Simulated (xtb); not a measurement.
A geometry relaxed with xtb with GFN2-xTB, charge 0, multiplicity 1:

```xyz
4

I     -1.2838    -2.1595     0.0007
Al     0.0000     0.0001     0.0000
I     -1.2283     2.1916    -0.0001
I      2.5121    -0.0322    -0.0007
```

Question: Write the SMILES and the bond lengths and angles.

Answer: `[I][Al]([I])[I]`
Bonded distances (Å): I1–Al2 2.512, Al2–I3 2.512, Al2–I4 2.512. Angles (°): I1–Al2–I3 120.0, I1–Al2–I4 120.0, I3–Al2–I4 120.0.
